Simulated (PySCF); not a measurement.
Molecule: SMILES C[CH](C)[GaH][Cl], C3H8ClGa.

Geometry (Å), atoms numbered from 1 in this order:
```xyz
13

C     0.4452   -1.1363   -0.8008
C    -0.1174    0.2326   -0.4343
C    -1.4323    0.1204    0.3416
Ga    1.1650    1.2952    0.6277
Cl    2.4228    0.0963    1.9300
H     0.7156   -1.7125    0.0982
H    -0.2969   -1.7279   -1.3652
H     1.3512   -1.0643   -1.4227
H    -0.3057    0.8117   -1.3559
H    -2.1860   -0.4321   -0.2466
H    -1.2997   -0.4305    1.2877
H    -1.8694    1.1026    0.5854
H     1.4120    2.8353    0.7529
```

Geometry PBE0-D3(BJ)/def2-SVP throughout; GIAO in PySCF 2.14.0 with density-fitted response routines, gas phase, one conformer, non-relativistic; equivalent atoms averaged; basis pcSseg-1.

Q: How do the shifts δ (against TMS, GaH4-, HCl at the same level) depend on the functional? (ppm; last column core-seconds on 1 thread of an Arm Neoverse N1, shared host; the GGAs took longer than the global hybrids here, which isn't the general rule, and the cause wasn't traced)

A: 
```
functional           kind  C1/C3    C2    Ga4    Cl5   H13  H6/H7/H8/H10/H11/H12    H9  core-s
        HF   Hartree–Fock   17.4  12.2  389.3  -14.9  5.18                  1.21  0.56      17
       LDA            LDA   18.2  32.8  602.0  182.5  6.91                  1.26  1.67      32
       PBE            GGA   19.3  30.5  527.3  134.1  6.48                  1.27  1.50      38
      BLYP            GGA   20.2  33.4  535.2  142.8  6.52                  1.30  1.51      38
      BP86            GGA   19.5  31.3  536.8  136.1  6.56                  1.29  1.53      38
      OPBE            GGA   18.5  25.1  445.2   79.0  6.06                  1.24  1.33      37
       KT2            GGA   19.4  30.7  513.6  133.0  6.41                  1.30  1.52      37
       KT3            GGA   19.6  28.4  451.5   93.5  6.00                  1.27  1.37      37
     B97-D            GGA   19.9  30.8  503.2  114.8  6.37                  1.31  1.47      38
     B3LYP  global hybrid   19.4  28.2  508.2  100.4  6.18                  1.27  1.29      30
```

Q: Which nucleus moves most, in ppm?

A: Ga4 (Ga bonded to C, Cl, H): from 389.3 ppm with HF to 602.0 ppm with LDA. The smallest spread is 0.10 ppm, at H6/H7/H8/H10/H11/H12. Proton shifts span only some 12 ppm, so a few tenths of a ppm matter as much there as several ppm in carbon.

Relativistic effects, spin–orbit coupling among them, are left out; they matter for Ga and for the light atoms bonded to it.
